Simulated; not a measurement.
PBE against CCSD(T) for IrH4. Each level is taken at its own relaxed geometries (where no basis is named, def2-TZVP with def2 ECPs; no orbitals frozen; DFT functionals carry a dispersion term only where D3 is named).

The structure compared is the lowest at CCSD(T) among those that both levels reach and that pass the checks made (modes over 15 cm⁻¹, clear bonding, no singlet with degenerate open orbitals and, where defined, T1 under 0.022 for singlets or 0.03 for open shells and <S²> within 0.1 of the pure value). Its geometry at PBE:

```xyz
5

Ir     0.0056     0.0057     0.6410
H      1.1355    -0.0004    -0.4015
H     -0.0044     1.5200     0.0578
H     -1.1413    -0.0062    -0.3827
H      0.0047    -1.5190     0.0854
```
Charge 0, spin multiplicity 2.

| quantity | PBE | r2SCAN | B3LYP (VWN5) | PBE0 | CCSD(T) |
|---|---|---|---|---|---|
| quartet above doublet (kcal/mol) | 41.1 | 36.9 | 38.7 | 38.4 | ___ |
| sextet above doublet (kcal/mol) | 111.9 | 101.5 | 104.9 | 105.2 | ___ |
| shortest Ir–H bond of the doublet (Å) | 1.537 | 1.527 | 1.535 | 1.525 | ___ |
| longest Ir–H bond of the doublet (Å) | 1.623 | 1.611 | 1.622 | 1.609 | ___ |
| highest mode of the doublet (cm⁻¹) | 2425 | 2494 | 2444 | 2505 | ___ |
| harmonic zero-point energy of the doublet (kcal/mol) | 17.28 | 17.83 | 17.52 | 17.87 | ___ |

Problem. Estimate the withheld CCSD(T) values from the levels shown.

Solution. 
- quartet above doublet (kcal/mol), CCSD(T): 38.6
- sextet above doublet (kcal/mol), CCSD(T): 100.9
- shortest Ir–H bond of the doublet (Å), CCSD(T): 1.530
- longest Ir–H bond of the doublet (Å), CCSD(T): 1.606
- highest mode of the doublet (cm⁻¹), CCSD(T): 2482
- harmonic zero-point energy of the doublet (kcal/mol), CCSD(T): 17.94

PBE − CCSD(T): quartet above doublet (kcal/mol) +2.6; sextet above doublet (kcal/mol) +11.1; shortest Ir–H bond of the doublet (Å) +0.007; longest Ir–H bond of the doublet (Å) +0.017; highest mode of the doublet (cm⁻¹) -57; harmonic zero-point energy of the doublet (kcal/mol) -0.66.

Energy differences are electronic, without zero-point terms. Open shells are unrestricted. CCSD(T) started from a stationary point reached with PBE0/def2-TZVP with def2 ECPs. Only some starts were tried; other isomers or loose complexes may lie lower. Modes are matched by rank, not by symmetry. The multiplicity alone is fixed; the levels may sit in different spatial states. 

CCSD(T) is a level with limits of its own, so these are differences from it and not errors. Differences are taken before rounding.
Like structures have the same bonds, angles within 12° and torsions within 30°; open shells and d-metal species must also agree within 0.045 Å and 12 % in the top mode, and such a diatomic may not be both longer by over 0.015 Å and stiffer by over 3 % at one level, to screen out the grossest mismatches of electronic state.
Spin–orbit coupling is left out, which matters for heavy atoms.
CCSD(T): Frozen orbitals beyond the core potentials: 0.
Bonds are judged by distance (1.2 times the sum of covalent radii, 1.32 for bridging hydrogen, 1.5 where pieces are held stiffly; atoms across a flat four-ring of two O, N, S or halogen bridges, and doubly bridged s-block atoms, are not joined).
